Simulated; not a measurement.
## Molecular dynamics of C2H7As

Input file:

```yaml
crystal:
  periodic: [false, false, false]
  atoms:
    - { symbol: C, position_ang: [-1.029712, 0.732686, -0.733157] }
    - { symbol: As, position_ang: [0.54368, -0.418844, -0.52352] }
    - { symbol: C, position_ang: [0.877439, -0.627204, 1.293454] }
    - { symbol: H, position_ang: [-1.871412, 0.295336, -0.200046] }
    - { symbol: H, position_ang: [-1.26949, 0.829852, -1.791983] }
    - { symbol: H, position_ang: [-0.821973, 1.72308, -0.330867] }
    - { symbol: H, position_ang: [1.506904, 0.502824, -1.414348] }
    - { symbol: H, position_ang: [-0.201359, -1.684917, 0.145758] }
    - { symbol: H, position_ang: [1.344545, -1.571341, 1.534764] }
    - { symbol: H, position_ang: [1.004579, 0.167428, 2.022845] }
basis:
  gaussian: { orbitals: def2-mTZVP }
hamiltonian:
  xc: b3lyp
md:
  timestep: 0.5
  n_steps: 200
  ensemble: nve
  temperature: 100.0
  initial_velocities: maxwell_boltzmann
  seed: 11806
```

Command:

```bash
$ dft run input.yaml --threads 2 --pin off --max-ram 3072MiB --backend cpu --events-out ev --progress --plain --runs-dir out
```

It starts at the highest image of a converged band. Of that band: Neighbouring images differ by up to 2.1 eV, so the band resolves the path poorly. A vibrational analysis at the climbing image gives one clearly imaginary mode, 1074i cm⁻¹: a first-order saddle point.

Output, in part (one step line in 4, the closing report, with atoms numbered from 0):

```
md step     0: t =     0.00 fs  T =   100.0 K  F+E_penalty+E_count = -63027.23102733 eV  E_kin = 0.103408 eV  conserved = -63027.12761933 eV  (27 SCF iters)
md step     4: t =     2.00 fs  T =    72.7 K  F+E_penalty+E_count = -63027.20244729 eV  E_kin = 0.075193 eV  conserved = -63027.12725420 eV  (25 SCF iters)
md step     8: t =     4.00 fs  T =    53.5 K  F+E_penalty+E_count = -63027.18253479 eV  E_kin = 0.055349 eV  conserved = -63027.12718608 eV  (24 SCF iters)
md step    12: t =     6.00 fs  T =    60.1 K  F+E_penalty+E_count = -63027.18958639 eV  E_kin = 0.062179 eV  conserved = -63027.12740778 eV  (25 SCF iters)
md step    16: t =     8.00 fs  T =    61.1 K  F+E_penalty+E_count = -63027.19035429 eV  E_kin = 0.063212 eV  conserved = -63027.12714189 eV  (25 SCF iters)
md step    20: t =    10.00 fs  T =    90.2 K  F+E_penalty+E_count = -63027.22074612 eV  E_kin = 0.093319 eV  conserved = -63027.12742741 eV  (26 SCF iters)
md step    24: t =    12.00 fs  T =   106.6 K  F+E_penalty+E_count = -63027.23746908 eV  E_kin = 0.110221 eV  conserved = -63027.12724785 eV  (26 SCF iters)
md step    28: t =    14.00 fs  T =   142.1 K  F+E_penalty+E_count = -63027.27387073 eV  E_kin = 0.146916 eV  conserved = -63027.12695519 eV  (26 SCF iters)
md step    32: t =    16.00 fs  T =   254.4 K  F+E_penalty+E_count = -63027.39024573 eV  E_kin = 0.263071 eV  conserved = -63027.12717467 eV  (27 SCF iters)
md step    36: t =    18.00 fs  T =   418.6 K  F+E_penalty+E_count = -63027.55980548 eV  E_kin = 0.432858 eV  conserved = -63027.12694701 eV  (30 SCF iters)
md step    40: t =    20.00 fs  T =   674.8 K  F+E_penalty+E_count = -63027.82486827 eV  E_kin = 0.697753 eV  conserved = -63027.12711574 eV  (31 SCF iters)
md step    44: t =    22.00 fs  T =   991.4 K  F+E_penalty+E_count = -63028.15307602 eV  E_kin = 1.025221 eV  conserved = -63027.12785537 eV  (29 SCF iters)
md step    48: t =    24.00 fs  T =  1237.1 K  F+E_penalty+E_count = -63028.40766232 eV  E_kin = 1.279304 eV  conserved = -63027.12835857 eV  (30 SCF iters)
md step    52: t =    26.00 fs  T =  1319.1 K  F+E_penalty+E_count = -63028.49292172 eV  E_kin = 1.364023 eV  conserved = -63027.12889898 eV  (29 SCF iters)
md step    56: t =    28.00 fs  T =  1153.2 K  F+E_penalty+E_count = -63028.32119142 eV  E_kin = 1.192520 eV  conserved = -63027.12867124 eV  (29 SCF iters)
md step    60: t =    30.00 fs  T =   810.6 K  F+E_penalty+E_count = -63027.96588234 eV  E_kin = 0.838220 eV  conserved = -63027.12766268 eV  (29 SCF iters)
md step    64: t =    32.00 fs  T =   495.0 K  F+E_penalty+E_count = -63027.63920518 eV  E_kin = 0.511917 eV  conserved = -63027.12728790 eV  (30 SCF iters)
md step    68: t =    34.00 fs  T =   307.5 K  F+E_penalty+E_count = -63027.44491010 eV  E_kin = 0.317999 eV  conserved = -63027.12691113 eV  (30 SCF iters)
md step    72: t =    36.00 fs  T =   326.6 K  F+E_penalty+E_count = -63027.46456608 eV  E_kin = 0.337733 eV  conserved = -63027.12683276 eV  (29 SCF iters)
md step    76: t =    38.00 fs  T =   567.1 K  F+E_penalty+E_count = -63027.71381469 eV  E_kin = 0.586405 eV  conserved = -63027.12741013 eV  (30 SCF iters)
md step    80: t =    40.00 fs  T =   900.4 K  F+E_penalty+E_count = -63028.05932621 eV  E_kin = 0.931042 eV  conserved = -63027.12828413 eV  (29 SCF iters)
md step    84: t =    42.00 fs  T =  1121.5 K  F+E_penalty+E_count = -63028.28868151 eV  E_kin = 1.159734 eV  conserved = -63027.12894778 eV  (30 SCF iters)
md step    88: t =    44.00 fs  T =  1082.2 K  F+E_penalty+E_count = -63028.24750823 eV  E_kin = 1.119053 eV  conserved = -63027.12845562 eV  (30 SCF iters)
md step    92: t =    46.00 fs  T =   865.9 K  F+E_penalty+E_count = -63028.02296354 eV  E_kin = 0.895408 eV  conserved = -63027.12755506 eV  (30 SCF iters)
md step    96: t =    48.00 fs  T =   649.6 K  F+E_penalty+E_count = -63027.79913677 eV  E_kin = 0.671747 eV  conserved = -63027.12738992 eV  (29 SCF iters)
md step   100: t =    50.00 fs  T =   477.3 K  F+E_penalty+E_count = -63027.62086712 eV  E_kin = 0.493528 eV  conserved = -63027.12733934 eV  (28 SCF iters)
md step   104: t =    52.00 fs  T =   359.0 K  F+E_penalty+E_count = -63027.49848224 eV  E_kin = 0.371254 eV  conserved = -63027.12722821 eV  (30 SCF iters)
md step   108: t =    54.00 fs  T =   314.1 K  F+E_penalty+E_count = -63027.45208667 eV  E_kin = 0.324833 eV  conserved = -63027.12725414 eV  (30 SCF iters)
md step   112: t =    56.00 fs  T =   345.7 K  F+E_penalty+E_count = -63027.48461549 eV  E_kin = 0.357491 eV  conserved = -63027.12712411 eV  (30 SCF iters)
md step   116: t =    58.00 fs  T =   468.5 K  F+E_penalty+E_count = -63027.61191760 eV  E_kin = 0.484488 eV  conserved = -63027.12742945 eV  (30 SCF iters)
md step   120: t =    60.00 fs  T =   618.4 K  F+E_penalty+E_count = -63027.76709675 eV  E_kin = 0.639449 eV  conserved = -63027.12764786 eV  (30 SCF iters)
md step   124: t =    62.00 fs  T =   752.3 K  F+E_penalty+E_count = -63027.90528843 eV  E_kin = 0.777939 eV  conserved = -63027.12734923 eV  (27 SCF iters)
md step   128: t =    64.00 fs  T =   922.5 K  F+E_penalty+E_count = -63028.08135408 eV  E_kin = 0.953933 eV  conserved = -63027.12742124 eV  (26 SCF iters)
md step   132: t =    66.00 fs  T =  1122.3 K  F+E_penalty+E_count = -63028.28840645 eV  E_kin = 1.160579 eV  conserved = -63027.12782741 eV  (28 SCF iters)
md step   136: t =    68.00 fs  T =  1266.1 K  F+E_penalty+E_count = -63028.43771453 eV  E_kin = 1.309256 eV  conserved = -63027.12845840 eV  (29 SCF iters)
md step   140: t =    70.00 fs  T =  1232.8 K  F+E_penalty+E_count = -63028.40349778 eV  E_kin = 1.274802 eV  conserved = -63027.12869619 eV  (27 SCF iters)
md step   144: t =    72.00 fs  T =  1003.2 K  F+E_penalty+E_count = -63028.16525120 eV  E_kin = 1.037350 eV  conserved = -63027.12790158 eV  (29 SCF iters)
md step   148: t =    74.00 fs  T =   742.4 K  F+E_penalty+E_count = -63027.89522340 eV  E_kin = 0.767656 eV  conserved = -63027.12756785 eV  (29 SCF iters)
md step   152: t =    76.00 fs  T =   543.4 K  F+E_penalty+E_count = -63027.68939619 eV  E_kin = 0.561940 eV  conserved = -63027.12745659 eV  (30 SCF iters)
md step   156: t =    78.00 fs  T =   433.2 K  F+E_penalty+E_count = -63027.57519253 eV  E_kin = 0.447990 eV  conserved = -63027.12720221 eV  (30 SCF iters)
md step   160: t =    80.00 fs  T =   461.4 K  F+E_penalty+E_count = -63027.60428358 eV  E_kin = 0.477080 eV  conserved = -63027.12720381 eV  (30 SCF iters)
md step   164: t =    82.00 fs  T =   621.9 K  F+E_penalty+E_count = -63027.77072993 eV  E_kin = 0.643098 eV  conserved = -63027.12763163 eV  (31 SCF iters)
md step   168: t =    84.00 fs  T =   817.8 K  F+E_penalty+E_count = -63027.97375216 eV  E_kin = 0.845638 eV  conserved = -63027.12811407 eV  (31 SCF iters)
md step   172: t =    86.00 fs  T =   930.5 K  F+E_penalty+E_count = -63028.09065601 eV  E_kin = 0.962233 eV  conserved = -63027.12842276 eV  (31 SCF iters)
md step   176: t =    88.00 fs  T =   892.1 K  F+E_penalty+E_count = -63028.05049015 eV  E_kin = 0.922463 eV  conserved = -63027.12802696 eV  (30 SCF iters)
md step   180: t =    90.00 fs  T =   773.2 K  F+E_penalty+E_count = -63027.92714570 eV  E_kin = 0.799520 eV  conserved = -63027.12762617 eV  (31 SCF iters)
md step   184: t =    92.00 fs  T =   653.4 K  F+E_penalty+E_count = -63027.80344646 eV  E_kin = 0.675702 eV  conserved = -63027.12774425 eV  (31 SCF iters)
md step   188: t =    94.00 fs  T =   519.3 K  F+E_penalty+E_count = -63027.66454568 eV  E_kin = 0.536973 eV  conserved = -63027.12757227 eV  (30 SCF iters)
md step   192: t =    96.00 fs  T =   405.3 K  F+E_penalty+E_count = -63027.54626464 eV  E_kin = 0.419128 eV  conserved = -63027.12713619 eV  (30 SCF iters)
md step   196: t =    98.00 fs  T =   396.2 K  F+E_penalty+E_count = -63027.53686178 eV  E_kin = 0.409687 eV  conserved = -63027.12717476 eV  (30 SCF iters)
md step   200: t =   100.00 fs  T =   484.9 K  F+E_penalty+E_count = -63027.62881439 eV  E_kin = 0.501409 eV  conserved = -63027.12740566 eV  (27 SCF iters)
Total energy: -63027.62909702 eV, -2316.2226476540 hartree
Atom 0 at    -1.097624     0.695865    -0.993823 Å, force    -0.761898     0.659725     0.590164 eV/Å
Atom 1 at     0.503238    -0.360675    -0.468321 Å, force    -0.051009    -1.198978     3.754100 eV/Å
Atom 2 at     1.202298    -0.884216     1.333516 Å, force    -0.290291     0.275727    -2.351070 eV/Å
Atom 3 at    -1.903829     0.155811    -0.465175 Å, force     0.173802     0.369961    -0.300745 eV/Å
Atom 4 at    -1.330076     0.702100    -2.068737 Å, force     0.308919    -0.195312     0.189470 eV/Å
Atom 5 at    -1.092041     1.738569    -0.626087 Å, force     0.142309    -0.475925    -0.152931 eV/Å
Atom 6 at     1.546823     0.280590    -1.339850 Å, force     0.285741    -0.606554    -0.145847 eV/Å
Atom 7 at    -0.262816    -1.671334    -0.810985 Å, force     0.642093     0.301319    -0.650735 eV/Å
Atom 8 at     0.519097    -1.232336     2.106789 Å, force    -0.315777     0.144021    -0.581919 eV/Å
Atom 9 at     2.158840    -0.533473     1.696046 Å, force    -0.133889     0.726016    -0.350488 eV/Å
Dipole moment:    -0.239899     0.286315    -0.538496 e Å
```

All steps were run. The conserved energy stayed within 0.14 meV per atom of its start (net change 0.021 meV per atom), so the integration is sound. The kinetic energy rose, since the run started high on the potential surface and went downhill. A run of 0.1 ps of so small a system gives no equilibrium averages. The orbitals stay closed-shell, which can raise the energy where a bond breaks towards radicals; this wasn't checked here.

Between its relaxed ends the band would form As2–H8 and break C3–H8. These pairs go: As2–H8 1.61 → 1.56 Å, C3–H8 1.90 → 2.71 Å. In the last frame they stand as after the step (other bonds may differ from the relaxed reactants and products). It ends as one piece, C2H7As. Pairs count as bonded within 1.25 times the sum of covalent radii (0.12 Å more for H–H).

Last frame:

```xyz
10
Properties=species:S:1:pos:R:3
C -1.098 0.696 -0.994
As 0.503 -0.361 -0.468
C 1.202 -0.884 1.333
H -1.904 0.156 -0.465
H -1.330 0.702 -2.069
H -1.092 1.739 -0.626
H 1.547 0.281 -1.340
H -0.263 -1.671 -0.811
H 0.519 -1.232 2.107
H 2.159 -0.533 1.696
```

Run time: 11 min on 2 threads of Intel(R) Xeon(R) Platinum 8259CL CPU @ 2.50GHz (Skylake/Cascade Lake), on a shared host, peak memory 0.23 GiB.
